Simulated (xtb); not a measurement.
xtb input (GFN2-xTB):

```bash
xtb mol.xyz --gfn 2 --sp --chrg 1 --uhf 4
```
mol.xyz:
```
2

Mo    -0.00000000    -0.00000000    -0.66215905
Cl     0.00000000     0.00000000     1.63592236
```

Output:

```
           -------------------------------------------------
          |                Calculation Setup                |
           -------------------------------------------------

           -------------------------------------------------
          |                 G F N 2 - x T B                 |
           -------------------------------------------------

        Reference                      10.1021/acs.jctc.8b01176
      * Hamiltonian:
        H0-scaling (s, p, d)           1.850000    2.230000    2.230000
        zeta-weighting                 0.500000
      * Dispersion:
        s8                             2.700000
        a1                             0.520000
        a2                             5.000000
        s9                             5.000000
      * Repulsion:
        kExp                           1.500000    1.000000
        rExp                           1.000000
      * Coulomb:
        alpha                          2.000000
        third order                    shell-resolved
        anisotropic                    true
        a3                             3.000000
        a5                             4.000000
        cn-shift                       1.200000
        cn-exp                         4.000000
        max-rad                        5.000000

          ...................................................
          :                      SETUP                      :
          :.................................................:
          :  # basis functions                  20          :
          :  # atomic orbitals                  18          :
          :  # shells                            6          :
          :  # electrons                        12          :
          :  max. iterations                   250          :
          :  Hamiltonian                  GFN2-xTB          :
          :  restarted?                      false          :
          :  GBSA solvation                  false          :
          :  PC potential                    false          :
          :  electronic temp.          300.0000000     K    :
          :  accuracy                    1.0000000          :
          :  -> integral cutoff          0.2500000E+02      :
          :  -> integral neglect         0.1000000E-07      :
          :  -> SCF convergence          0.1000000E-05 Eh   :
          :  -> wf. convergence          0.1000000E-03 e    :
          :  Broyden damping             0.4000000          :
          :  net charge                          1          :
          :  unpaired electrons                  4          :
          ...................................................

 iter      E             dE          RMSdq      gap      omega  full diag
   1     -3.1312733 -0.313127E+01  0.415E+01    0.00       0.0  T
   2     -4.5061286 -0.137486E+01  0.608E+01    0.00       1.0  T
   3     -5.5753776 -0.106925E+01  0.422E+01    0.00       1.0  T
   4     -5.7526357 -0.177258E+00  0.114E+01    0.00       1.0  T
   5     -5.8695281 -0.116892E+00  0.166E+01    0.00       1.0  T
   6     -5.9061048 -0.365767E-01  0.130E+01    0.00       1.0  T
   7     -5.9370029 -0.308981E-01  0.139E+01    0.00       1.0  T
   8     -5.9678083 -0.308054E-01  0.214E+00    0.00       1.0  T
   9     -5.9649095  0.289885E-02  0.282E+00    0.00       1.0  T
  10     -5.9648099  0.995392E-04  0.960E+00    0.00       1.0  T
  11     -5.9664899 -0.167996E-02  0.278E+00    0.00       1.0  T
  12     -5.9680809 -0.159102E-02  0.363E+00    0.00       1.0  T
  13     -5.9702179 -0.213697E-02  0.568E-01    0.00       1.0  T
  14     -5.9702332 -0.152841E-04  0.288E-01    0.00       1.0  T
  15     -5.9702288  0.436063E-05  0.334E-01    0.00       1.0  T
  16     -5.9702359 -0.708473E-05  0.239E-01    0.00       1.0  T
  17     -5.9702414 -0.554384E-05  0.103E-01    0.00       1.0  T
  18     -5.9702424 -0.941670E-06  0.343E-02    0.00       2.1  T
  19     -5.9702424 -0.430618E-07  0.145E-02    0.00       4.9  T
  20     -5.9702424 -0.177781E-07  0.240E-03    0.00      29.4  T
  21     -5.9702424 -0.207477E-08  0.588E-04    0.00     120.2  T
  22     -5.9702424 -0.972555E-12  0.453E-04    0.00     156.1  T

   *** convergence criteria satisfied after 22 iterations ***

         #    Occupation            Energy/Eh            Energy/eV
      -------------------------------------------------------------
         1        2.0000           -1.2962511             -35.2728
         2        2.0000           -0.7264442             -19.7676
         3        2.0000           -0.6994151             -19.0321
         4        2.0000           -0.6994151             -19.0321
         5        1.0000           -0.6291043             -17.1188
         6        0.9856           -0.5889083             -16.0250
         7        0.9856           -0.5889083             -16.0250
         8        0.5144           -0.5849514             -15.9173 (HOMO)
         9        0.5144           -0.5849514             -15.9173 (LUMO)
        10                         -0.5591481             -15.2152
        11                         -0.4114263             -11.1955
        12                         -0.4114262             -11.1955
        13                         -0.2289333              -6.2296
       ...                                ...                  ...
        18                          0.1090459               2.9673
      -------------------------------------------------------------
                  HL-Gap            0.0000000 Eh            0.0000 eV
             Fermi-level           -0.6245781 Eh          -16.9956 eV

 SCC (total)                   0 d,  0 h,  0 min,  0.002 sec
 SCC setup                      ...        0 min,  0.000 sec (  2.632%)
 Dispersion                     ...        0 min,  0.000 sec (  1.010%)
 classical contributions        ...        0 min,  0.000 sec (  0.484%)
 integral evaluation            ...        0 min,  0.000 sec ( 13.524%)
 iterations                     ...        0 min,  0.002 sec ( 67.619%)
 molecular gradient             ...        0 min,  0.000 sec ( 12.041%)
 printout                       ...        0 min,  0.000 sec (  2.293%)

         :::::::::::::::::::::::::::::::::::::::::::::::::::::
         ::                     SUMMARY                     ::
         :::::::::::::::::::::::::::::::::::::::::::::::::::::
         :: total energy              -5.968400363509 Eh    ::
         :: gradient norm              0.053669298216 Eh/a0 ::
         :: HOMO-LUMO gap              0.000000067627 eV    ::
         ::.................................................::
         :: SCC energy                -5.970242436579 Eh    ::
         :: -> isotropic ES            0.138943024431 Eh    ::
         :: -> anisotropic ES         -0.003432233794 Eh    ::
         :: -> anisotropic XC         -0.004567051623 Eh    ::
         :: -> dispersion             -0.001113393583 Eh    ::
         :: repulsion energy           0.001842073070 Eh    ::
         :: add. restraining           0.000000000000 Eh    ::
         :: total charge               1.000000000238 e     ::
         :::::::::::::::::::::::::::::::::::::::::::::::::::::

           -------------------------------------------------
          |                Property Printout                |
           -------------------------------------------------

    * Orbital Energies and Occupations

         #    Occupation            Energy/Eh            Energy/eV
      -------------------------------------------------------------
         1        2.0000           -1.2962511             -35.2728
         2        2.0000           -0.7264442             -19.7676
         3        2.0000           -0.6994151             -19.0321
         4        2.0000           -0.6994151             -19.0321
Note: The following floating-point exceptions are signalling: IEEE_UNDERFLOW_FLAG IEEE_DENORMAL
normal termination of xtb
         5        1.0000           -0.6291043             -17.1188
         6        0.9856           -0.5889083             -16.0250
         7        0.9856           -0.5889083             -16.0250
         8        0.5144           -0.5849514             -15.9173 (HOMO)
         9        0.5144           -0.5849514             -15.9173 (LUMO)
        10                         -0.5591481             -15.2152
        11                         -0.4114263             -11.1955
        12                         -0.4114262             -11.1955
        13                         -0.2289333              -6.2296
        14                         -0.2289333              -6.2296
        15                         -0.2256999              -6.1416
        16                         -0.2216197              -6.0306
        17                         -0.2216197              -6.0306
        18                          0.1090459               2.9673
      -------------------------------------------------------------
                  HL-Gap            0.0000000 Eh            0.0000 eV
             Fermi-level           -0.6245781 Eh          -16.9956 eV

     #   Z          covCN         q      C6AA      α(0)
     1  42 Mo       0.834     0.787   723.086    72.699
     2  17 Cl       0.834     0.213    92.972    14.751

 Mol. C6AA /au·bohr⁶  :       1284.288116
 Mol. C8AA /au·bohr⁸  :     119595.347979
 Mol. α(0) /au        :         87.449266

Wiberg/Mayer (AO) data.
largest (>0.10) Wiberg bond orders for each atom

 ---------------------------------------------------------------------------
     #   Z sym  total        # sym  WBO       # sym  WBO       # sym  WBO
 ---------------------------------------------------------------------------
     1  42 Mo   1.896 --     2 Cl   1.896
     2  17 Cl   1.896 --     1 Mo   1.896
 ---------------------------------------------------------------------------

Topologies differ in total number of bonds
Writing topology from bond orders to xtbtopo.mol

molecular dipole:
                 x           y           z       tot (Debye)
 q only:        0.000       0.000      -0.327
   full:       -0.000      -0.000      -0.437       1.110
molecular quadrupole (traceless):
                xx          xy          yy          xz          yz          zz
 q only:       -1.633       0.000      -1.633       0.000       0.000       3.266
  q+dip:       -3.880       0.000      -3.880       0.000       0.000       7.760
   full:       -4.052       0.000      -4.052       0.000       0.000       8.104

           -------------------------------------------------
          | TOTAL ENERGY               -5.968400363509 Eh   |
          | GRADIENT NORM               0.053669298216 Eh/α |
          | HOMO-LUMO GAP               0.000000067627 eV   |
           -------------------------------------------------

------------------------------------------------------------------------
------------------------------------------------------------------------
 total:
 SCF:
```
